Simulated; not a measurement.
C2S, SMILES `[C]=C=S` (charge 0, multiplicity 3).

Cartesian coordinates (Å):
```xyz
3

C     -1.3946     0.0071     0.0000
C     -0.0861    -0.0123     0.0000
S      1.4792    -0.0335     0.0000
```
Charge 0, spin multiplicity 3.

Question: Give the CASSCF energy and the corrected energy for frozen-core SC-NEVPT2@CASSCF(2e,2o)/cc-pVTZ // B3LYP-D3(BJ)/def2-TZVP.

Answer: 
| Quantity | Value |
|---|---|
| CASSCF energy | -473.1466 Ha |
| corrected energy | -473.5735 Ha |
